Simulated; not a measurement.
A set of 12 reactions (group exchange), with CCSD(T)/CBS values in kJ/mol:

```json
{"reaction": "`F[SiH2][GeH]([F])[Cl]` + `OB[SiH3]` → `OB[SiH2][SiH2]F` + `[F][GeH2][Cl]`", "ΔE": "-2.2"}
{"reaction": "`OBO[SiH2][SiH3]` + CH₄ → `CBO[SiH2][SiH3]` + H₂O", "ΔE": "140.6"}
{"reaction": "`C=N[SiH](O)Br` + CH₄ → `C[SiH](O)Br` + `C=N`", "ΔE": "47.3"}
{"reaction": "`F[SiH]([AlH2])S` + CH₄ → `C[SiH](F)S` + `[AlH3]`", "ΔE": "-4.8"}
{"reaction": "`CC(C)(C)[NH][Sn]([CH3])([CH3])[Cl]` + CH₃NH₂ → `[CH3][Sn]([CH3])([CH3])[Cl]` + `CC(C)(C)NN`", "ΔE": "102.6"}
{"reaction": "`C[O][GeH2][CH2][Si](C)(C)C` + CH₄ → `C[O][GeH2][CH3]` + `C[Si](C)(C)C`", "ΔE": "16.4"}
{"reaction": "`CO[SiH](O)[SiH3]` + CH₄ → `CO[SiH](C)[SiH3]` + H₂O", "ΔE": "107.6"}
{"reaction": "`C=[CH][AlH][CH3]` + `CS[SiH](C)S` → `[CH3][AlH][SiH](C)S` + `C=CSC`", "ΔE": "110.4"}
{"reaction": "`[GeH3][O]C[TeH]` + `BN` → `N[BH][GeH3]` + `OC[TeH]`", "ΔE": "20.9"}
{"reaction": "`B[CH](Cl)[Zn][F]` + `C[SiH3]` → `BC[SiH3]` + `[F][Zn][CH2]Cl`", "ΔE": "27.9"}
{"reaction": "`C#[C][Hf]([F])([F])[F]` + `CSC#N` → `C[S][Hf]([F])([F])[F]` + `C#CC#N`", "ΔE": "-67.3"}
{"reaction": "`CN[SiH2]NC` + `CC(C)N` → `CCC(C)N` + `CN[SiH2]N`", "ΔE": "-38.0"}
```

Gas-phase electronic energies from the program, PBE0-D4/def2-TZVP geometries. CBS: MP2 limit from def2 TZ/QZ plus the TZ coupled-cluster correction, frozen cores. This one scheme is used for every species. Functionals use def2-TZVPP. B3LYP here is the variant with VWN-RPA as its local correlation; programs differ in this. def2 core potentials past Kr. For Br, Ge, Hf, Sn, Te outer-core shells are correlated without core-valence functions, which leaves a few kJ/mol of doubt a bond. Scalar relativity is left out up to krypton. One conformer a species, not always the lowest. Close contacts that the SMILES don't draw, and that count in the energies: S···Al 2.53 Å in `F[SiH]([AlH2])S`; H···Hf 2.70 Å in `C[S][Hf]([F])([F])[F]`.

(1) Give the mean, mean absolute and largest difference (level minus CCSD(T)/CBS, kJ/mol) for: PBE-D4, r2SCAN-D4, ωB97M-V, PBE, B3LYP, HF/def2-TZVPP, MP2/def2-TZVPP, SCS-MP2/def2-TZVPP, CCSD/def2-TZVPP, CCSD(T)/def2-TZVPP, HF/def2-QZVPP, MP2/def2-QZVPP, MP2/CBS(def2), CCSD/CBS(def2). (Best estimate.)

The largest T1 diagnostic in the set is 0.016, for `C#[C][Hf]([F])([F])[F]` (customary mark 0.02).

CCSD(T)/CBS is a level of theory with its own doubt, and the functionals carry their triple-zeta basis error, so these figures describe this set and don't rank the functionals.

Results:

(1) The calculation gave: 
```json
{"level": "PBE-D4", "mean": "-2.4", "mean absolute": "8.8", "largest": "26.2"}
{"level": "r2SCAN-D4", "mean": "0.2", "mean absolute": "5.9", "largest": "13.1"}
{"level": "ωB97M-V", "mean": "0.8", "mean absolute": "3.0", "largest": "-9.6"}
{"level": "PBE", "mean": "-4.1", "mean absolute": "10.8", "largest": "25.2"}
{"level": "B3LYP", "mean": "-1.1", "mean absolute": "7.6", "largest": "-18.1"}
{"level": "HF/def2-TZVPP", "mean": "1.8", "mean absolute": "14.5", "largest": "-29.7"}
{"level": "MP2/def2-TZVPP", "mean": "2.3", "mean absolute": "4.0", "largest": "9.2"}
{"level": "SCS-MP2/def2-TZVPP", "mean": "2.7", "mean absolute": "4.6", "largest": "13.8"}
{"level": "CCSD/def2-TZVPP", "mean": "0.4", "mean absolute": "3.4", "largest": "-5.7"}
{"level": "CCSD(T)/def2-TZVPP", "mean": "0.9", "mean absolute": "2.1", "largest": "4.9"}
{"level": "HF/def2-QZVPP", "mean": "2.0", "mean absolute": "14.8", "largest": "-30.7"}
{"level": "MP2/def2-QZVPP", "mean": "1.8", "mean absolute": "3.9", "largest": "8.0"}
{"level": "MP2/CBS(def2)", "mean": "1.4", "mean absolute": "3.7", "largest": "9.1"}
{"level": "CCSD/CBS(def2)", "mean": "-0.6", "mean absolute": "2.1", "largest": "-5.5"}
```

Wall-clock times of runs on species here (3 to 25 atoms): PBE-D4/def2-TZVPP single point (43 runs), 0.25 to 11 s each on 2 to 6 threads, plus one NVIDIA H100 GPU for 5 of the runs; r2SCAN-D4/def2-TZVPP single point (43 runs), 0.45 to 12 s each on 2 to 6 threads, plus one NVIDIA H100 GPU for 5 of the runs; B97M-V/def2-TZVPP single point (35 runs), 0.55 to 16 s each on 2 to 6 threads, plus one NVIDIA H100 GPU for 4 of the runs; wB97M-V/def2-TZVPP single point (43 runs), 0.55 to 20 s each on 2 to 6 threads, plus one NVIDIA H100 GPU for 5 of the runs; PBE0-D4/def2-TZVP relaxation (43 runs), 0.8 s to 3.9 min each on 2 to 6 threads, plus one NVIDIA H100 GPU for 6 of the runs; PBE0-D4/def2-TZVP vibrational analysis (30 runs), 0.8 s to 4.1 min each on 2 to 4 threads, plus one NVIDIA H100 GPU for one of the runs. They ran on various AMD EPYC, Arm Neoverse and Intel Xeon processors (where recorded). Some hosts and some GPUs were shared with other jobs. The program was a development build.
